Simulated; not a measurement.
Total energies of CH₉NSi₂Zn, SMILES `[CH3][Zn][N]([SiH3])[SiH3]`.

```xyz
14

C     2.5968    1.0943    1.1388
Zn    0.9547    0.4008    0.4175
N    -0.6238   -0.2636   -0.2743
Si   -2.0509    0.6696   -0.0645
Si   -0.5734   -1.7761   -1.0873
H     2.4138    2.0322    1.6670
H     3.3177    1.2839    0.3411
H     3.0381    0.3846    1.8412
H    -3.0991   -0.0569    0.7082
H    -2.6630    1.0776   -1.3616
H    -1.7004    1.9100    0.6890
H     0.8279   -2.2902   -1.0471
H    -0.9823   -1.6710   -2.5175
H    -1.4562   -2.7952   -0.4504
```

The species carries charge 0 and has multiplicity 1. For Zn the d shell is correlated and the shells below it are frozen. Scalar relativity is left out up to krypton. The geometry is a stationary point of PBE0-D4/def2-TZVP. It is one conformer, not always the lowest. Basis def2-TZVPP, the Gaussian-basis code of the program.

RPA on PBE orbitals: Hartree–Fock energy of these orbitals -2453.24377 Eh, correlation -1.80052 Eh (frozen core).

```tsv
functional	energy without D4 (Eh)	D4 term (kJ/mol)
LDA (SPW92)	-2450.66498	–
revPBE	-2456.48001	-91.4
BLYP	-2456.78371	-70.5
r2SCAN	-2456.63669	-8.3
PBE0	-2456.14466	-28.1
r2SCANh	-2456.61357	-9.0
r2SCAN0	-2456.58108	-9.9
HSE06 (plane-wave form)	-2456.12374	-26.5
BHLYP	-2456.66119	-43.8
CAM-B3LYP	-2456.83730	-28.9
LC-ωPBE	-2456.29505	–
ωB97X-V	-2456.47509	–
ωB97M-V	-2456.56163	–
PBE-QIDH	-2455.72272	–
```

Q: Give the same for PBE, B97M-V, B3LYP, B2PLYP. (Estimate.)

A: The calculation gave: 
```tsv
functional	energy without D4 (Eh)	D4 term (kJ/mol)
PBE	-2456.05077	-32.8
B97M-V	-2456.24999	–
B3LYP	-2456.86466	-53.0
B2PLYP	-2456.15493	–
```

B3LYP takes the VWN-RPA correlation (the form of Gaussian; ORCA's B3LYP/G). HSE06 is the plane-wave form, built on full-range PBE exchange. The double hybrids freeze the cores in their second-order part.

LC-ωPBE has ω = 0.4 bohr⁻¹.

Wall-clock times of runs on this molecule (14 atoms): B97M-V/def2-TZVPP single point, 3.5 s; PBE0-D4/def2-TZVPP single point, 5.5 s; LC-wPBE/def2-TZVPP single point, 6 s; wB97M-V/def2-TZVPP single point, 7.5 s; PBE0-D4/def2-TZVP relaxation, 19 s; PBE0-D4/def2-TZVP vibrational analysis, 2.1 min. They ran on one NVIDIA H100 GPU, with 2 threads of AMD EPYC 7R13. The hosts and some GPUs were shared with other jobs. The program was a development build.
